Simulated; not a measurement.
Reactions of `C[O][GeH]([CH3])[SeH]`.

Program: an electronic-structure code. Geometries: PBE0-D4/def2-TZVP. ΔE: electronic, gas phase. CBS: MP2 limit from def2 TZ/QZ plus the TZ coupled-cluster correction, frozen cores. This one scheme is used for every species. Functionals use def2-TZVPP. No spin–orbit coupling; open shells (•) take unrestricted orbitals. Elements past krypton have def2 core potentials. For Br, Ga, Ge, I, Se outer-core shells are correlated without core-valence functions, which leaves a few kJ/mol of doubt a bond. Scalar relativity is left out up to krypton. One conformer a species, not always the lowest.

| reaction | ωB97M-V (kcal/mol) | PBE-D4 (kcal/mol) | CCSD(T)/CBS(def2) (kcal/mol) |
| --- | --- | --- | --- |
| `C[O][GeH]([CH3])[SeH]` + `[OH][Ga]([Br])[O][SiH3]` → `C[O][Ga]([Br])[O][SiH3]` + `C[O][GeH2][SeH]` | 23.5 | 22.6 | 24.5 |
| `C[O][GeH]([CH3])[SeH]` + `[NH2][Al]([F])[F]` → `C[NH][Al]([F])[F]` + `C[O][GeH2][SeH]` | 19.8 | 18.7 | 20.8 |
| `C[O][GeH]([CH3])[SeH]` + `C1OCS1` → `[SeH]C1OCS1` + `C[O][GeH2][CH3]` | 24.7 | 23.0 | 24.4 |
| `C[O][GeH]([CH3])[SeH]` + `ClCI` → `[CH3][GeH]([Cl])[SeH]` + `COCI` | -15.2 | -16.6 | -13.9 |
| `C[O][GeH]([CH3])[SeH]` + `F[SiH]1CO1` → `F[Si]1([SeH])CO1` + `C[O][GeH2][CH3]` | 1.4 | 1.2 | 1.4 |
| `C[O][GeH]([CH3])[SeH]` → `[CH3][GeH][SeH]`• + `C[O]`• | 92.2 | 87.5 | 97.7 |
| `C[O][GeH]([CH3])[SeH]` + `[OH][Ga]([SH])[O][SiH3]` → `C[O][Ga]([SH])[O][SiH3]` + `[CH3][GeH]([OH])[SeH]` | 0.9 | 0.8 | 1.0 |
| `C[O][GeH]([CH3])[SeH]` + `O=CO` → `O=C(O)[SeH]` + `C[O][GeH2][CH3]` | 22.5 | 20.8 | 23.3 |
| `C[O][GeH]([CH3])[SeH]` + `FC(F)[SiH3]` → `C[SiH2]C(F)F` + `[CH3][GeH]([OH])[SeH]` | -24.7 | -24.1 | -24.8 |
| `C[O][GeH]([CH3])[SeH]` + `OCOB[SiH3]` → `C[O][GeH]([CH3])[SiH3]` + `OCOB[SeH]` | -6.0 | -7.5 | -6.9 |

Largest T1 diagnostic: 0.019, for `C[O]`•.

Wall times of runs on species here (5 to 15 atoms): PBE-D4/def2-TZVPP single point (26 runs), 1 to 12 s each on 2 to 4 threads, plus one NVIDIA H100 GPU for 3 of the runs; PBE0-D4/def2-TZVP vibrational analysis (17 runs), 19 s to 4.6 min each on 2 to 4 threads, plus one NVIDIA H100 GPU for 2 of the runs. They ran on various AMD EPYC, Arm Neoverse and Intel Xeon processors (where recorded). Some hosts and some GPUs were shared, and the program was a development build.
